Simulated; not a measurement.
`C[Se][BH][GeH3]` → `B[Se]C` + `[GeH2]`  (germylene loss)

Gas-phase electronic energies from the program, PBE0-D4/def2-TZVP geometries. CCSD(T)/CBS adds triple-zeta CCSD(T) − MP2 to the extrapolated MP2 energy (def2 sets, frozen cores). Functionals use def2-TZVPP. For Ge, Se outer-core shells are correlated without core-valence functions, which leaves a few kJ/mol of doubt a bond. Scalar relativity is left out up to krypton. Each species was taken in one conformer, which may not be the lowest.

`C[Se][BH][GeH3]`:

```xyz
11

C    -1.629   -0.945   -0.235
Se   -1.114   -0.453    1.581
B     0.526    0.446    1.354
Ge    1.429    0.754   -0.466
H    -0.878   -1.606   -0.663
H    -2.584   -1.462   -0.172
H    -1.734   -0.047   -0.842
H     0.998    0.826    2.383
H     1.716   -0.586   -1.175
H     0.509    1.555   -1.411
H     2.760    1.517   -0.355
```

`B[Se]C`:

Z-matrix (Å, degrees):
```
C
Se 1 1.951
H 1 1.088 2 108.8
H 1 1.088 2 108.8 3 -119.5
H 1 1.087 2 108.9 3 120.3
B 2 1.884 1 102.6 3 -120.5
H 6 1.192 2 116.3 1 180.0
H 6 1.193 2 120.5 1 0.0
```

`[GeH2]`:

```xyz
3

Ge   -0.040   -0.700   -0.258
H     0.546   -0.024    1.062
H    -0.506    0.724   -0.803
```

CCSD(T)/CBS gives +174.4 kJ/mol.

Problem. Another level gave +177.7 kJ/mol. Which?
A. CCSD/def2-TZVPP
B. HF/def2-TZVPP
C. B97M-V/def2-TZVPP
D. r2SCANh/def2-TZVPP

Solution. C. B97M-V 177.7, r2SCANh 183.4, HF/def2-TZVPP 128.2, CCSD/def2-TZVPP 169.7 kJ/mol.

Largest T1 diagnostic among the species: 0.013.

The D4 term adds +15.8 kJ/mol with B3LYP and +8.7 kJ/mol with PBE0; it sums over pairs of atoms, weighted by their polarisabilities, and B3LYP, whose exchange is more repulsive, gets the larger term. From PBE to PBE0 (25 % exact exchange), in def2-TZVPP and without D4, ΔE moves by +7.8 kJ/mol.

CCSD(T)/CBS has its own doubt, a few kJ/mol and more with outer-core shells, so smaller differences from it don't rank the levels.

B3LYP here is the variant with VWN-RPA as its local correlation; programs differ in this.

Wall times of runs on species here (3 to 11 atoms): PBE0-D4/def2-TZVPP single point (3 runs), 0.55 to 5.5 s each on 2 to 4 threads; CCSD(T)/def2-TZVPP single point (3 runs), 1.2 s to 5.4 min each on 2 to 4 threads, plus one NVIDIA H100 GPU for one of the runs; B97M-V/def2-TZVPP single point (3 runs), 1.7 to 13 s each on 2 to 4 threads; PBE0-D4/def2-TZVP relaxation (3 runs), 2.7 s to 2.5 min each on 2 to 4 threads; PBE0-D4/def2-TZVP vibrational analysis (3 runs), 3 s to 3.7 min each on 2 to 4 threads. The processor was Arm Neoverse V1 (where recorded). Some hosts and some GPUs were shared with other jobs. The program was a development build.
